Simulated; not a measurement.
## Nudged elastic band run: BBrFH3O

Input:

```yaml
crystal:
  periodic: [false, false, false]
  atoms:
    - { symbol: B, position_ang: [-0.150857, -0.378585, -0.029237] }
    - { symbol: O, position_ang: [-0.453897, 0.21201, 1.148094] }
    - { symbol: H, position_ang: [-1.113, -0.268641, 1.69187] }
    - { symbol: H, position_ang: [0.651885, 0.149486, -0.769137] }
    - { symbol: F, position_ang: [-0.737597, -1.516888, -0.343665] }
    - { symbol: Br, position_ang: [0.76029, 3.090862, 1.801397] }
    - { symbol: H, position_ang: [0.178875, 1.767457, 1.575479] }
basis:
  gaussian: { orbitals: def2-SVP }
hamiltonian:
  xc: lda
neb:
  order_check: false
  images: 7
  f_tol: 0.03
  max_iterations: 60
  optimiser: lbfgs
  climbing: true
  final_atoms:
    - { symbol: B, position_ang: [0.07646775, 0.3768582, 0.09702244] }
    - { symbol: O, position_ang: [-0.04823984, -0.02926256, 1.66018772] }
    - { symbol: H, position_ang: [-0.95047192, -0.42603423, 1.72602965] }
    - { symbol: H, position_ang: [1.10013691, -0.10190556, -0.35672114] }
    - { symbol: F, position_ang: [-1.10136951, -0.04712786, -0.4179715] }
    - { symbol: Br, position_ang: [0.16505066, 2.38740397, 0.32234153] }
    - { symbol: H, position_ang: [-0.10587506, 0.89576903, 2.0439123] }
  initial_path:
    images:
      - { positions_ang: [[-0.150857, -0.378585, -0.029237], [-0.453897, 0.21201, 1.148094], [-1.113, -0.268641, 1.69187], [0.651885, 0.149486, -0.769137], [-0.737597, -1.516888, -0.343665], [0.76029, 3.090862, 1.801397], [0.178875, 1.767457, 1.575479]] }
      - { positions_ang: [[-0.09892021, -0.29549899, -0.01130671], [-0.35612197, 0.17792643, 1.30961358], [-1.0817192, -0.25207218, 1.79115645], [0.77023825, 0.09612559, -0.69712911], [-0.81282114, -1.16717329, -0.43037252], [0.58802539, 2.87301148, 1.50784118], [0.12701788, 1.62338196, 1.60499813]] }
      - { positions_ang: [[-0.04698342, -0.21241298, 0.00662359], [-0.25834694, 0.14384286, 1.47113316], [-1.05043841, -0.23550337, 1.8904429], [0.88859151, 0.04276519, -0.62512122], [-0.88804528, -0.81745858, -0.51708003], [0.41576077, 2.65516096, 1.21428536], [0.07516076, 1.47930691, 1.63451725]] }
      - { positions_ang: [[0.00495337, -0.12932697, 0.02455388], [-0.1605719, 0.10975929, 1.63265274], [-1.01915761, -0.21893455, 1.98972934], [1.00694476, -0.01059522, -0.55311333], [-0.96326942, -0.46774386, -0.60378755], [0.24349616, 2.43731044, 0.92072954], [0.02330364, 1.33523187, 1.66403638]] }
      - { positions_ang: [[0.05689016, -0.04624096, 0.04248418], [-0.06279687, 0.07567572, 1.79417232], [-0.98787681, -0.20236573, 2.08901579], [1.12529802, -0.06395563, -0.48110544], [-1.03849356, -0.11802915, -0.69049507], [0.07123155, 2.21945992, 0.62717372], [-0.02855348, 1.19115683, 1.69355551]] }
      - { positions_ang: [[0.06178456, 0.05953383, 0.05611874], [-0.05915761, 0.04944115, 1.76067617], [-0.97852559, -0.25828286, 1.99826926], [1.11900774, -0.07344311, -0.45000936], [-1.05421255, -0.10030383, -0.62236418], [0.09468633, 2.26144593, 0.55096567], [-0.04788388, 1.11730988, 1.78114471]] }
      - { positions_ang: [[0.06667896, 0.16530862, 0.06975331], [-0.05551836, 0.02320658, 1.72718002], [-0.96917437, -0.31419998, 1.90752272], [1.11271747, -0.08293059, -0.41891329], [-1.06993153, -0.0825785, -0.55423329], [0.1181411, 2.30343195, 0.47475763], [-0.06721427, 1.04346293, 1.86873391]] }
      - { positions_ang: [[0.07157335, 0.27108341, 0.08338787], [-0.0518791, -0.00302799, 1.69368387], [-0.95982314, -0.37011711, 1.81677618], [1.10642719, -0.09241807, -0.38781721], [-1.08565052, -0.06485318, -0.48610239], [0.14159588, 2.34541796, 0.39854958], [-0.08654466, 0.96961598, 1.9563231]] }
      - { positions_ang: [[0.07646775, 0.3768582, 0.09702244], [-0.04823984, -0.02926256, 1.66018772], [-0.95047192, -0.42603423, 1.72602965], [1.10013691, -0.10190556, -0.35672114], [-1.10136951, -0.04712786, -0.4179715], [0.16505066, 2.38740397, 0.32234153], [-0.10587506, 0.89576903, 2.0439123]] }
```

Launched with:

```bash
$ dft run input.yaml --threads 2 --pin off --max-ram 3072MiB --backend cpu --events-out ev --progress --plain --runs-dir out
```

Output, in part (warnings, iteration lines, the closing report on the highest movable image, with atoms numbered from 0):

```
NEB end point (image 0): max|allowed force component| = 3.235e-3 eV/Å (the criterion of neb.relax_end_points is 1.000e-2)
NEB end point (image 8): max|allowed force component| = 1.995e-2 eV/Å (the criterion of neb.relax_end_points is 1.000e-2)
NEB iter   1: max|band force component| = 8.471e0 eV/Å  barrier→ = 2.3525 eV  barrier← = 2.2788 eV  Δτ_max = 0.1657 Å  (228 SCF iters)
NEB iter   2: max|band force component| = 4.712e0 eV/Å  barrier→ = 1.2491 eV  barrier← = 1.1754 eV  Δτ_max = 0.0457 Å  (210 SCF iters)
NEB iter   3: max|band force component| = 2.700e0 eV/Å  barrier→ = 0.9803 eV  barrier← = 0.9066 eV  Δτ_max = 0.1280 Å  (195 SCF iters)
NEB iter   4: max|band force component| = 4.848e0 eV/Å  barrier→ = 0.6270 eV  barrier← = 0.5533 eV  Δτ_max = 0.0950 Å  (209 SCF iters)
NEB iter   5: max|band force component| = 2.643e0 eV/Å  barrier→ = 0.5912 eV  barrier← = 0.5175 eV  Δτ_max = 0.0257 Å  (200 SCF iters)
NEB iter   6: max|band force component| = 1.480e0 eV/Å  barrier→ = 0.5788 eV  barrier← = 0.5051 eV  Δτ_max = 0.0611 Å  (193 SCF iters)
NEB iter   7: max|band force component| = 2.492e0 eV/Å  barrier→ = 0.5335 eV  barrier← = 0.4598 eV  Δτ_max = 0.0455 Å  (191 SCF iters)
NEB iter   8: max|band force component| = 1.277e0 eV/Å  barrier→ = 0.5227 eV  barrier← = 0.4490 eV  Δτ_max = 0.0082 Å  (189 SCF iters)
NEB iter   9: max|band force component| = 9.446e-1 eV/Å  barrier→ = 0.5149 eV  barrier← = 0.4412 eV  Δτ_max = 0.1259 Å  (179 SCF iters)
NEB iter  10: max|band force component| = 2.416e0 eV/Å  barrier→ = 0.3864 eV  barrier← = 0.3127 eV  Δτ_max = 0.0417 Å  (202 SCF iters)
NEB iter  11: max|band force component| = 1.058e0 eV/Å  barrier→ = 0.3862 eV  barrier← = 0.3125 eV  Δτ_max = 0.0085 Å  (190 SCF iters)
NEB iter  12: max|band force component| = 5.219e-1 eV/Å  barrier→ = 0.3874 eV  barrier← = 0.3137 eV  Δτ_max = 0.0327 Å  (175 SCF iters)
NEB iter  13: max|band force component| = 8.760e-1 eV/Å  barrier→ = 0.3981 eV  barrier← = 0.3244 eV  Δτ_max = 0.0161 Å  (191 SCF iters)
NEB iter  14: max|band force component| = 4.349e-1 eV/Å  barrier→ = 0.4008 eV  barrier← = 0.3271 eV  CI = image 5  Δτ_max = 0.0072 Å  (182 SCF iters)
NEB iter  15: max|band force component| = 4.318e-1 eV/Å  barrier→ = 0.4047 eV  barrier← = 0.3311 eV  CI = image 5  Δτ_max = 0.0415 Å  (170 SCF iters)
NEB iter  16: max|band force component| = 1.264e0 eV/Å  barrier→ = 0.4238 eV  barrier← = 0.3501 eV  CI = image 5  Δτ_max = 0.0238 Å  (190 SCF iters)
NEB iter  17: max|band force component| = 5.465e-1 eV/Å  barrier→ = 0.4246 eV  barrier← = 0.3509 eV  CI = image 5  Δτ_max = 0.0042 Å  (191 SCF iters)
NEB iter  18: max|band force component| = 3.518e-1 eV/Å  barrier→ = 0.4252 eV  barrier← = 0.3515 eV  CI = image 5  Δτ_max = 0.0509 Å  (164 SCF iters)
NEB iter  19: max|band force component| = 7.995e-1 eV/Å  barrier→ = 0.4284 eV  barrier← = 0.3548 eV  CI = image 5  Δτ_max = 0.0152 Å  (191 SCF iters)
NEB iter  20: max|band force component| = 3.420e-1 eV/Å  barrier→ = 0.4277 eV  barrier← = 0.3541 eV  CI = image 5  Δτ_max = 0.0033 Å  (188 SCF iters)
NEB iter  21: max|band force component| = 2.470e-1 eV/Å  barrier→ = 0.4274 eV  barrier← = 0.3537 eV  CI = image 5  Δτ_max = 0.0298 Å  (157 SCF iters)
NEB iter  22: max|band force component| = 3.453e-1 eV/Å  barrier→ = 0.4252 eV  barrier← = 0.3515 eV  CI = image 5  Δτ_max = 0.0055 Å  (191 SCF iters)
NEB iter  23: max|band force component| = 2.089e-1 eV/Å  barrier→ = 0.4247 eV  barrier← = 0.3510 eV  CI = image 5  Δτ_max = 0.0071 Å  (179 SCF iters)
NEB iter  24: max|band force component| = 1.305e-1 eV/Å  barrier→ = 0.4242 eV  barrier← = 0.3505 eV  CI = image 5  Δτ_max = 0.0107 Å  (192 SCF iters)
NEB iter  25: max|band force component| = 1.928e-1 eV/Å  barrier→ = 0.4235 eV  barrier← = 0.3499 eV  CI = image 5  Δτ_max = 0.0030 Å  (194 SCF iters)
NEB iter  26: max|band force component| = 1.244e-1 eV/Å  barrier→ = 0.4234 eV  barrier← = 0.3497 eV  CI = image 5  Δτ_max = 0.0066 Å  (152 SCF iters)
NEB iter  27: max|band force component| = 1.499e-1 eV/Å  barrier→ = 0.4230 eV  barrier← = 0.3493 eV  CI = image 5  Δτ_max = 0.0022 Å  (182 SCF iters)
NEB iter  28: max|band force component| = 1.092e-1 eV/Å  barrier→ = 0.4229 eV  barrier← = 0.3492 eV  CI = image 5  Δτ_max = 0.0103 Å  (139 SCF iters)
NEB iter  29: max|band force component| = 1.565e-1 eV/Å  barrier→ = 0.4225 eV  barrier← = 0.3488 eV  CI = image 5  Δτ_max = 0.0024 Å  (192 SCF iters)
NEB iter  30: max|band force component| = 1.003e-1 eV/Å  barrier→ = 0.4225 eV  barrier← = 0.3488 eV  CI = image 5  Δτ_max = 0.0056 Å  (145 SCF iters)
NEB iter  31: max|band force component| = 1.136e-1 eV/Å  barrier→ = 0.4223 eV  barrier← = 0.3486 eV  CI = image 5  Δτ_max = 0.0017 Å  (174 SCF iters)
NEB iter  32: max|band force component| = 7.825e-2 eV/Å  barrier→ = 0.4222 eV  barrier← = 0.3485 eV  CI = image 5  Δτ_max = 0.0090 Å  (131 SCF iters)
NEB iter  33: max|band force component| = 1.163e-1 eV/Å  barrier→ = 0.4220 eV  barrier← = 0.3483 eV  CI = image 5  Δτ_max = 0.0017 Å  (179 SCF iters)
NEB iter  34: max|band force component| = 7.459e-2 eV/Å  barrier→ = 0.4219 eV  barrier← = 0.3482 eV  CI = image 5  Δτ_max = 0.0050 Å  (133 SCF iters)
NEB iter  35: max|band force component| = 7.927e-2 eV/Å  barrier→ = 0.4218 eV  barrier← = 0.3481 eV  CI = image 5  Δτ_max = 0.0012 Å  (152 SCF iters)
NEB iter  36: max|band force component| = 5.171e-2 eV/Å  barrier→ = 0.4218 eV  barrier← = 0.3481 eV  CI = image 5  Δτ_max = 0.0043 Å  (129 SCF iters)
NEB iter  37: max|band force component| = 8.507e-2 eV/Å  barrier→ = 0.4217 eV  barrier← = 0.3480 eV  CI = image 5  Δτ_max = 0.0013 Å  (148 SCF iters)
NEB iter  38: max|band force component| = 5.640e-2 eV/Å  barrier→ = 0.4217 eV  barrier← = 0.3480 eV  CI = image 5  Δτ_max = 0.0040 Å  (131 SCF iters)
NEB iter  39: max|band force component| = 6.095e-2 eV/Å  barrier→ = 0.4216 eV  barrier← = 0.3479 eV  CI = image 5  Δτ_max = 0.0009 Å  (141 SCF iters)
NEB iter  40: max|band force component| = 3.964e-2 eV/Å  barrier→ = 0.4216 eV  barrier← = 0.3479 eV  CI = image 5  Δτ_max = 0.0024 Å  (131 SCF iters)
NEB iter  41: max|band force component| = 5.666e-2 eV/Å  barrier→ = 0.4216 eV  barrier← = 0.3479 eV  CI = image 5  Δτ_max = 0.0009 Å  (135 SCF iters)
NEB iter  42: max|band force component| = 4.103e-2 eV/Å  barrier→ = 0.4216 eV  barrier← = 0.3479 eV  CI = image 5  Δτ_max = 0.0033 Å  (129 SCF iters)
NEB iter  43: max|band force component| = 5.285e-2 eV/Å  barrier→ = 0.4215 eV  barrier← = 0.3478 eV  CI = image 5  Δτ_max = 0.0008 Å  (130 SCF iters)
NEB iter  44: max|band force component| = 3.314e-2 eV/Å  barrier→ = 0.4215 eV  barrier← = 0.3478 eV  CI = image 5  Δτ_max = 0.0023 Å  (128 SCF iters)
NEB iter  45: max|band force component| = 4.550e-2 eV/Å  barrier→ = 0.4215 eV  barrier← = 0.3478 eV  CI = image 5  Δτ_max = 0.0007 Å  (131 SCF iters)
NEB iter  46: max|band force component| = 3.319e-2 eV/Å  barrier→ = 0.4215 eV  barrier← = 0.3478 eV  CI = image 5  Δτ_max = 0.0031 Å  (125 SCF iters)
NEB iter  47: max|band force component| = 4.259e-2 eV/Å  barrier→ = 0.4214 eV  barrier← = 0.3477 eV  CI = image 5  Δτ_max = 0.0006 Å  (131 SCF iters)
NEB iter  48: max|band force component| = 2.687e-2 eV/Å  barrier→ = 0.4214 eV  barrier← = 0.3477 eV  CI = image 5  Δτ_max = 0.0000 Å  (307 SCF iters)
Total energy: -75388.22425971 eV, -2770.4661415705 hartree
Atom 0 at     0.026897     0.073173     0.164816 Å, force     0.002270    -0.000441     0.000351 eV/Å
Atom 1 at    -0.071527    -0.089640     1.612731 Å, force     0.001614     0.000379     0.000730 eV/Å
Atom 2 at    -1.005143    -0.285192     1.853221 Å, force     0.003641    -0.010315     0.000451 eV/Å
Atom 3 at     1.114979    -0.083754    -0.341676 Å, force    -0.000421    -0.008150     0.001084 eV/Å
Atom 4 at    -1.097167    -0.205208    -0.476374 Å, force    -0.000337     0.009721     0.001538 eV/Å
Atom 5 at     0.114134     2.458347     0.601220 Å, force     0.000091     0.001895    -0.001808 eV/Å
Atom 6 at     0.053526     1.187975     1.660863 Å, force    -0.006858     0.006911    -0.002347 eV/Å
Dipole moment:    -0.235708    -0.329752     0.394845 e Å
```

The run converged. Another band between the same ends (7 images) ends at a top of the same energy, where a vibrational analysis finds 1 clearly imaginary mode. The orbitals stay closed-shell, which can raise the energy where a bond breaks towards radicals; this wasn't checked here.

Final band (atoms are numbered from 1 in the order of the input):

```
image  path coordinate (Å)  energy (eV)  Br6–H7 (Å)  B1–Br6 (Å)  O2–H7 (Å)
    0                 0.00         0.00        1.46        4.03       1.73
    1                 0.56         0.01        1.46        3.82       1.73
    2                 1.11         0.02        1.46        3.59       1.75
    3                 1.66         0.05        1.46        3.36       1.82
    4                 2.21         0.12        1.47        2.94       1.74
    5                 2.75         0.42        1.66        2.43       1.28
    6                 3.01         0.28        1.85        2.23       1.10
    7                 3.26         0.11        2.08        2.08       1.02
    8                 3.52         0.07        2.29        2.03       1.00
```

The run took 2.3 min on 2 threads of Intel(R) Xeon(R) 6975P-C (Granite Rapids), on a shared host, peak memory 0.15 GiB.
